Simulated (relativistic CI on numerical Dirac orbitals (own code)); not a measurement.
Calculated levels, Ds39+

Computed by Dirac-Coulomb-Breit CI, orbitals from a KLI potential per configuration, model QED (radiative potential, 1s self-energy scaled to tabulated hydrogen-like ionisation energies), unscaled Slater integrals (own radial code, finite nucleus).

CI space (outside the closed core [Kr] 4d10 4f14): 5s2.5p6.5d3, 5s2.5p6.5d2.5f, 5s2.5p5.5d4, 5s2.5p6.5d2.5g, 5s2.5p6.5d2.6s, 5s2.5p5.5d3.5f, 5s.5p6.5d4, 5s2.5p6.5d.5f.6s, 5s2.5p6.5d2.6p, 5s2.5p5.5d3.5g, 5s.5p6.5d3.5f, 5s2.5p6.5d.5f.5g, 5s2.5p6.5d.6s.6p, 5s2.5p6.5d2.6d, 5s.5p6.5d3.5g, 5s2.5p6.5d2.7s, 5s2.5p6.5d2.6g, 5s.5p6.5d3.6s, 5s2.5p6.5d2.7d, 5s2.5p6.5d2.8s, 5s2.5p6.5d2.8d, 5s2.5p6.5d.5f2, 5s2.5p6.5f3, 5s2.5p6.5f2.5g, 5s2.5p6.5f2.6s, 5s2.5p5.5d.5f3, 5s2.5p6.5d.6s2, 5s2.5p6.5f.6s2, 5s2.5p6.5g.6s2, 5s2.5p5.5d.5f.6s2, 5s2.5p6.5d.6p2, 5s2.5p6.5f.6p2, 5s2.5p6.5g.6p2, 5s2.5p6.6s.6p2, 5s2.5p5.5d.5f.6p2. Double excitations out of closed p, d and f shells are left out; levels of such configurations are missing from the list, as are those of other unlisted configurations, and high levels can miss mixing partners. These lack a partner that the ground configuration has and come out too high: 5s2.5p6.5d2.6p, 5s2.5p5.5d3.5g, 5s.5p6.5d3.5f, 5s2.5p6.5d2.6d, 5s.5p6.5d3.5g.

The lowest level is 5s2.5p6.5d3 2D_3/2, with 41 % of that term; Hund's rules for 5s2.5p6.5d3 give 4F with J = 3/2, of which the calculation keeps J, while another term leads.

```
No.  Configuration  Term     J   E (eV)   %  Landé g        jj configuration (%)
  1    5s2.5p6.5d3    2D   3/2    0.000  41    0.750                5d3/2^3 (99)
  2    5s2.5p6.5d3    4F   5/2   33.079  79    1.062          5d3/2^2 5d5/2 (99)
  3    5s2.5p6.5d3    4P   3/2   34.819  38    1.164          5d3/2^2 5d5/2 (99)
  4    5s2.5p6.5d3    2H   9/2   36.546  49    1.030          5d3/2^2 5d5/2 (99)
  5    5s2.5p6.5d3    2G   7/2   36.647  50    1.036          5d3/2^2 5d5/2 (98)
  6    5s2.5p6.5d3    4P   1/2   36.690  56    1.790          5d3/2^2 5d5/2 (99)
  7    5s2.5p6.5d3    2D   5/2   44.501  49    1.215          5d3/2^2 5d5/2 (98)
  8    5s2.5p6.5d3    4F   7/2   69.158  71    1.140          5d3/2 5d5/2^2 (99)
  9    5s2.5p6.5d3    4F   9/2   70.920  48    1.134          5d3/2 5d5/2^2 (99)
 10    5s2.5p6.5d3    4P   3/2   72.326  40    1.108          5d3/2 5d5/2^2 (99)
 11    5s2.5p6.5d3    2P   1/2   73.308  56    1.539          5d3/2 5d5/2^2 (99)
 12    5s2.5p6.5d3    4P   5/2   73.339  47    1.332          5d3/2 5d5/2^2 (98)
 13    5s2.5p6.5d3    2H  11/2   74.010  99    1.087          5d3/2 5d5/2^2 (99)
 14    5s2.5p6.5d3    2F   7/2   76.705  74    1.082          5d3/2 5d5/2^2 (99)
 15    5s2.5p6.5d3    2D   5/2   76.724  44    1.079          5d3/2 5d5/2^2 (98)
 16    5s2.5p6.5d3    2D   3/2   83.748  83    0.855          5d3/2 5d5/2^2 (98)
 17    5s2.5p6.5d3    2G   9/2  107.041  47    1.177                5d5/2^3 (99)
 18    5s2.5p6.5d3    2P   3/2  111.263  45    1.168                5d5/2^3 (98)
 19    5s2.5p6.5d3    2D   5/2  114.878  58    1.179                5d5/2^3 (98)
 20    5p5.5d4(3P)   4P°   3/2  162.188  20    1.418        5p3/2^3 5d3/2^4 (97)
 21    5p5.5d4(3P)   4D°   5/2  192.344  27    1.482  5p3/2^3 5d3/2^3 5d5/2 (97)
 22    5p5.5d4(5D)   4P°   1/2  195.616  27    1.715  5p3/2^3 5d3/2^3 5d5/2 (98)
 23    5p5.5d4(3P)   4D°   7/2  195.933  24    1.254  5p3/2^3 5d3/2^3 5d5/2 (96)
 24    5p5.5d4(3F)   4F°   9/2  196.156  28    1.199  5p3/2^3 5d3/2^3 5d5/2 (97)
 25    5p5.5d4(3P)   2D°   3/2  196.218  26    1.292  5p3/2^3 5d3/2^3 5d5/2 (97)
 26    5p5.5d4(3F)   4G°  11/2  198.351  31    1.149  5p3/2^3 5d3/2^3 5d5/2 (98)
 27    5p5.5d4(1G)   2G°   7/2  198.850  23    1.085  5p3/2^3 5d3/2^3 5d5/2 (96)
 28    5p5.5d4(1G)   2F°   5/2  200.664  23    1.049  5p3/2^3 5d3/2^3 5d5/2 (97)
 29    5p5.5d4(3F)   4D°   3/2  202.038  22    1.401  5p3/2^3 5d3/2^3 5d5/2 (94)
 30    5p5.5d4(3F)   4D°   5/2  203.266  24    1.245  5p3/2^3 5d3/2^3 5d5/2 (96)
```

Energies count from the lowest computed level; ° marks odd parity. Percentages are summed over parent terms; the parents shown are those of the largest component, closed shells are left out there. Filled j subshells are mostly left out of the jj labels.

The mean weight of the leading LS term, summed over parents, in these 30 levels is 45 %, and that of the leading jj configuration (from the same eigenvectors) 98 %, so jj coupling describes them better and the LS labels are nominal.

At this charge energies of transitions that change n are usually good to better than 1 %, and those within a shell (Δn = 0) to a few per cent. Terms inside the open d or f shell come out 10 to 20 % too wide with unscaled integrals.

LS names give the leading component of a level, which can be under half, so a name can repeat, a term be missing and a line seem to break the LS rules.

Run time: the calculation behind this needed 23 s (wall time) on one thread of Intel Xeon Platinum 8259CL (Skylake/Cascade Lake). The host was shared, so the time is rough.
